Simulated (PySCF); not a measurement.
Intended: cyclopentanone (C5H8O), singlet, at a GFN2-xTB geometry, MP2/STO-3G run with PySCF.

Here is a job for PySCF.
```python
from pyscf import gto, scf, mp

mol = gto.M(
    atom='''
O     0.87537310    1.89876563   -0.35725549
C     0.37959572    0.82337841   -0.15491983
C     1.12822729   -0.48061669    0.02883662
C     0.06033799   -1.56791212   -0.04754620
C    -1.19163010   -0.88596563    0.50924683
C    -1.10303578    0.53525941   -0.03911772
H     1.92578836   -0.58504964   -0.70535867
H     1.59131385   -0.45285207    1.01834905
H     0.33028268   -2.46089812    0.51376258
H    -0.10497291   -1.85408406   -1.08762352
H    -1.14947978   -0.86694046    1.59958820
H    -2.10743946   -1.39392016    0.21152703
H    -1.52542668    0.59576747   -1.04523879
H    -1.60402156    1.28299175    0.57403985
''',
    basis='sto-3g',
    verbose=3,
)

mf = scf.RHF(mol)
mf.max_cycle = 2
mf.kernel()

pt = mp.MP2(mf)
pt.kernel()
print('E(MP2) = %.10f' % pt.e_tot)
```

It wrote (shortened):

```
SCF not converged.
SCF energy = -265.479780289547
E(RMP2) = -265.811958229578  E_corr = -0.332177940030426
E(SCS-RMP2) = -265.830868451332  E_corr = -0.351088161784548
E(MP2) = -265.8119582296
```

**Question.** What went wrong, and how is it mended?

**Answer.** The correlated step ran on an unconverged SCF. The run doesn't converge: `SCF not converged.`. Mend: converge the SCF first.
```diff
 mf = scf.RHF(mol)
-mf.max_cycle = 2
 mf.kernel()
```
The mended run converges to -265.85872 Eh.
